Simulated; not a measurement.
K+, configuration [He] 2s2 2p5.5 3s2 3p6 4s0.5 (fractional occupations, a model configuration). All-electron calculation, scalar-relativistic Kohn-Sham, LDA (Slater exchange, Perdew-Wang correlation), spin-unpolarised, spherical densities, finite nucleus; Fermi nuclear charge, rms radius 3.4349 fm. Program: a radial shooting solver on a logarithmic mesh with Libxc functionals.

Local quantities along the radius. ELF = 1/(1 + alpha^2) is the electron localisation function; alpha = (tau - tau_W)/tau_unif compares the Pauli kinetic energy density with that of the uniform gas; r v_xc is r times the local exchange-correlation potential (hartree bohr); 4 pi r^2 rho is in e/bohr; s = |grad rho|/(2 (3 pi^2)^(1/3) rho^(4/3)) is the reduced gradient. tau is taken from the large components.

r (bohr)    ELF     alpha    r v_xc  4 pi r^2 rho       s
0.003944  1.000   0.01250  -0.06287        0.8047  0.4323
0.005177  1.000   0.01315  -0.08112         1.316  0.4278
0.006795  1.000   0.01416   -0.1042         2.121  0.4280
0.008849  1.000   0.01565   -0.1320         3.310  0.4326
0.01161   1.000   0.01800   -0.1670         5.108  0.4425
0.01524   1.000   0.02169   -0.2091         7.631  0.4587
0.01985   0.999   0.02758   -0.2567         10.82  0.4820
0.02606   0.999   0.03819   -0.3114         14.68  0.5165
0.03393   0.997   0.05776   -0.3673         18.44  0.5638
0.04453   0.990    0.1004   -0.4229         21.35  0.6315
0.05845   0.960    0.2034   -0.4697         22.14  0.7206
0.07612   0.823    0.4634   -0.5008         20.43  0.8122
0.09991   0.454     1.097   -0.5206         17.28  0.8259
0.1301    0.246     1.752   -0.5505         15.49  0.6152
0.1708    0.364     1.323   -0.6249         17.09  0.3419
0.2241    0.684    0.6790   -0.7318         20.74  0.3256
0.2919    0.835    0.4450   -0.8137         21.61  0.4731
0.3831    0.811    0.4829   -0.8246         16.72  0.7269
0.5028    0.389     1.253   -0.7527         9.289   1.018
0.6547    0.103     2.949   -0.7058         5.611  0.6517
0.8594    0.503    0.9947   -0.8130         6.393  0.2264
1.119     0.862    0.4002   -0.9275         7.124  0.4343
1.469     0.862    0.4003   -0.9289         5.169  0.7754
1.928     0.652    0.7305   -0.8067         2.342   1.303
2.511     0.148     2.400   -0.6334        0.7546   1.997
3.295     0.038     5.037   -0.5116        0.2583   1.966
4.325     0.290     1.564   -0.4662        0.1312   2.097
5.632     0.933    0.2685   -0.3919       0.05135   3.811
7.393     0.998   0.04423   -0.2628      0.009487   8.962
9.626     1.000  0.007709   -0.1334     0.0007414   26.55

On this mesh the ELF has minima near r = 0.13, 0.65, 3.3 bohr, which separate the shells, and maxima near 0.33 (0.85), 1.3 (0.88).

Timing: the calculation behind this took 0.08 s of wall time on one thread of Arm Neoverse N1. The host was shared with other jobs, which can slow a run.
